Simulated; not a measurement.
`O=CO[SiH2][SiH2]O` + SiH₄ → `O=CO[SiH2][SiH3]` + `O[SiH3]`  (formal exchange of groups at the Si–Si bond)

Program: an electronic-structure code. Geometries: PBE0-D4/def2-TZVP. ΔE: electronic, gas phase. CCSD(T)/CBS adds triple-zeta CCSD(T) − MP2 to the extrapolated MP2 energy (def2 sets, frozen cores). This one scheme is used for every species. Functionals use def2-TZVPP. B3LYP here is the variant with VWN-RPA as its local correlation; programs differ in this. Each species was taken in one conformer, which may not be the lowest.

```tsv
level	ΔE (kcal/mol)
PBE-D4	2.8
PBE0-D4	2.4
PBE	2.3
PBE0	2.0
B3LYP	2.0
MP2/def2-TZVPP	1.5
MP2/def2-QZVPP	1.4
SCS-MP2/def2-QZVPP	1.2
```

What does CCSD(T)/CBS give? (An estimate is asked.)

The program gave: +1.7 kcal/mol. The listed levels differ from it by 1.1, 0.7, 0.6, 0.3, 0.3, -0.2, -0.3, -0.5 kcal/mol.

Largest T1 diagnostic among the species: 0.016.

The D4 term adds +0.8 kcal/mol with B3LYP and +0.4 kcal/mol with PBE0; it sums over pairs of atoms, weighted by their polarisabilities, and B3LYP, whose exchange is more repulsive, gets the larger term.

CCSD(T)/CBS has its own doubt, a few kJ/mol and more with outer-core shells, so smaller differences from it don't rank the levels.

Wall-clock times of runs on species here: PBE0-D4/def2-TZVP vibrational analysis (3 runs), 9 s to 2.7 min each. They ran on 2 to 4 threads of Arm Neoverse V1 (where recorded). Some shared hosts; development build.
